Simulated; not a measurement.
Polarisability of the technetium ion Tc3+, [Kr] 4d4, at imaginary frequency. All-electron calculation, non-relativistic Kohn-Sham, LB94 model potential, spin-polarised, spherical densities, point nucleus; open shells are filled with parallel spins first (spin-orbit coupling, left out, can overturn this in heavy ions); relativity is left out, which matters for an element this heavy. Program: a radial shooting solver on a logarithmic mesh with Libxc functionals. Response by self-consistent Sternheimer equations with the Hartree and adiabatic LDA kernel.

w (hartree)  alpha1(iw) (bohr^3)
0.00266                    5.318
0.0143                     5.317
0.0360                     5.309
0.0697                     5.286
0.118                      5.228
0.186                      5.104
0.280                      4.872
0.413                      4.484
0.605                      3.914
0.892                      3.170
1.35                       2.299
2.12                       1.411
3.59                      0.6841
6.94                      0.2482
17.5                     0.06063

Static values: alpha1 = 5.318 bohr^3 (0.7880 angstrom^3; uncoupled 7.666). C6 = 24.42, triple-dipole C9 = 90.90 atomic units. One-pole (London) frequency 4 C6 / (3 alpha1^2) = 1.151 hartree, against 1.612 for minus the highest occupied eigenvalue.

Cost: the run behind this took 1.8 s of wall time on one thread (processor not recorded).
